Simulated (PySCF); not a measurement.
**Computed structure and properties of La(Cp)(BH4)2**

System: La(Cp)(BH4)2 (singlet); start: template (Cs). Method: PySCF 2.14.0, RKS PBE0, La def2-SVP with ECP46, C def2-SVP, H def2-SVP, B def2-SVP; non-relativistic Hamiltonian with scalar-relativistic core potentials where named; density fitting; no spin-orbit coupling.

Input of the relaxation:

```python
mol = gto.M(atom='''
La     0.00000     0.00000    -0.44610
C      0.00000     1.21000     1.94520
C     -1.15080     0.37390     1.94520
C     -0.71120    -0.97890     1.94520
C      0.71120    -0.97890     1.94520
C      1.15080     0.37390     1.94520
H      0.00000     2.30000     1.99520
H     -2.18740     0.71070     1.99520
H     -1.35190    -1.86070     1.99520
H      1.35190    -1.86070     1.99520
H      2.18740     0.71070     1.99520
B      1.91410     0.00000    -2.15630
H      2.80890     0.00000    -2.95580
H      2.38930     0.00000    -1.00020
H      1.21120    -1.02080    -2.31870
H      1.21120     1.02080    -2.31870
B     -1.91410     0.00000    -2.15630
H     -2.80890     0.00000    -2.95580
H     -2.38930     0.00000    -1.00020
H     -1.21120     1.02080    -2.31870
H     -1.21120    -1.02080    -2.31870''',
    basis={'La': 'def2-SVP', 'C': 'def2-SVP', 'H': 'def2-SVP', 'B': 'def2-SVP'},
    ecp={'La': 'def2-SVP'},
    charge=0, spin=0)
mf = dft.RKS(mol, xc='PBE0')
mf.grids.atom_grid = (50, 194)  # f atoms: unpruned, at least (60, 302)
mf = mf.density_fit()  # fitting sets: La def2-universal-JKFIT, C def2-universal-JKFIT, H def2-universal-JKFIT, B def2-universal-JKFIT
mf.conv_tol = 1e-08; mf.max_cycle = 55
mf.kernel(dm0)  # dm0: converged density of the start geometry
# quasi-Newton relaxation in Cartesian coordinates to a largest gradient under 0.00045 Eh/bohr, steps kept in the point group
```

Run from Python with OMP_NUM_THREADS=4; the lines above give its settings. Where DIIS fails, smearing, a level shift and second-order steps follow.
It took 3.6 min on 4 threads of Arm Neoverse V1, with other jobs on the host, from the converged density of the start.

Course of the relaxation:

| step | energy above end (eV) | largest force component within the symmetry (eV/Å) |
| --- | --- | --- |
| 0 | 0.3846 | 2.353 |
| 1 | 0.2431 | 1.896 |
| 2 | 0.1182 | 1.122 |
| 3 | 0.0923 | 0.788 |
| 4 | 0.0689 | 0.420 |
| 5 | 0.0523 | 0.187 |
| 6 | 0.0433 | 0.079 |
| 7 | 0.0359 | 0.182 |
| 8 | 0.0261 | 0.236 |
| 9 | 0.0143 | 0.230 |
| 10 | 0.0047 | 0.171 |
| 11 | 0.0010 | 0.070 |
| 12 | 0.0002 | 0.037 |
| 13 | 0.0000 | 0.028 |
| 14 | 0.0000 | 0.019 |

Relaxed geometry (Cs):

```xyz
21

La    0.0000    0.0098   -0.6647
C     0.0000    1.2027    1.8739
C    -1.1481    0.3703    1.8783
C    -0.7103   -0.9739    1.8651
C     0.7103   -0.9739    1.8651
C     1.1481    0.3703    1.8783
H     0.0000    2.2935    1.9260
H    -2.1856    0.7052    1.9098
H    -1.3540   -1.8549    1.8975
H     1.3540   -1.8549    1.8975
H     2.1856    0.7052    1.9098
B     2.2187    0.0003   -2.0697
H     3.2433   -0.0058   -2.7108
H     2.4308    0.0207   -0.8375
H     1.4994   -1.0063   -2.2942
H     1.4901    0.9915   -2.3278
B    -2.2187    0.0003   -2.0697
H    -3.2433   -0.0058   -2.7108
H    -2.4308    0.0207   -0.8375
H    -1.4901    0.9915   -2.3278
H    -1.4994   -1.0063   -2.2942
```

```csv
contact,Å
La1–C2 (Cp),2.805
La1–H15 (BH4),2.436
La1–H21 (BH4),2.436
```

On the finer grid (75, 302):

| Item | Value |
| --- | --- |
| HOMO | -7.30 eV |
| LUMO | -2.38 eV |
| Dipole about the centre of mass | 3.39 D |
| Set of Mulliken populations of La1 outside the core potential | s 2.28, p 6.22, d 1.41, f 0.16 |
| D3(BJ) dispersion energy (not in the energies) | -0.504 eV |

```tsv
atom	Mulliken (e)	Löwdin (e)	spin (e)
La1	0.93	0.58	0.00
C2	-0.14	-0.07	0.00
C3	-0.09	-0.05	0.00
C4	-0.12	-0.07	0.00
C5	-0.12	-0.07	0.00
C6	-0.09	-0.05	0.00
H7	0.06	0.05	0.00
H8	0.07	0.06	0.00
H9	0.06	0.06	0.00
H10	0.06	0.06	0.00
H11	0.07	0.06	0.00
B12	-0.25	-0.36	0.00
H13	0.00	0.00	0.00
H14	-0.01	0.03	0.00
H15	-0.05	0.03	0.00
H16	-0.04	0.03	0.00
B17	-0.25	-0.36	0.00
H18	0.00	0.00	0.00
H19	-0.01	0.03	0.00
H20	-0.04	0.03	0.00
H21	-0.05	0.03	0.00
```

No frequency check is given here. The steps kept the symmetry Cs of the start, so a lower state may lie off it.

Taking off one Cp (charge -1, singlet; the rest: singlet) in vacuum, both parts rigid, costs 8.95 eV; the small basis without counterpoise inflates it. Most of it is the attraction of opposite charges; other ways to part are cheaper, and one spin state was tried for the rest.

Rigid scan of Cp along the line from its metal, all other atoms held (where the atom bridges, its other bond changes as well):

```json
{"distance to the ring centre (Å)": "2.25", "energy (eV)": "0.740"}
{"distance to the ring centre (Å)": "2.35", "energy (eV)": "0.291"}
{"distance to the ring centre (Å)": "2.45", "energy (eV)": "0.064"}
{"distance to the ring centre (Å)": "2.55", "energy (eV)": "0.000"}
{"distance to the ring centre (Å)": "2.65", "energy (eV)": "0.053"}
{"distance to the ring centre (Å)": "2.75", "energy (eV)": "0.188"}
{"distance to the ring centre (Å)": "2.95", "energy (eV)": "0.606"}
{"distance to the ring centre (Å)": "3.25", "energy (eV)": "1.377"}
{"distance to the ring centre (Å)": "3.65", "energy (eV)": "2.379"}
{"distance to the ring centre (Å)": "4.15", "energy (eV)": "3.401"}
```

Taking off one BH4 (charge -1, singlet; the rest: singlet) in vacuum, both parts rigid, costs 7.22 eV; the small basis without counterpoise inflates it. Most of it is the attraction of opposite charges; other ways to part are cheaper, and one spin state was tried for the rest.

Rigid scan of BH4 along the line from its metal, all other atoms held (where the atom bridges, its other bond changes as well):

```tsv
distance to B12 (Å)	energy (eV)
2.33	0.661
2.43	0.260
2.53	0.058
2.63	0.000
2.73	0.044
2.83	0.158
3.03	0.510
3.33	1.148
3.73	1.953
4.23	2.768
```

One start shape was tried, so this needn't be the lowest isomer.
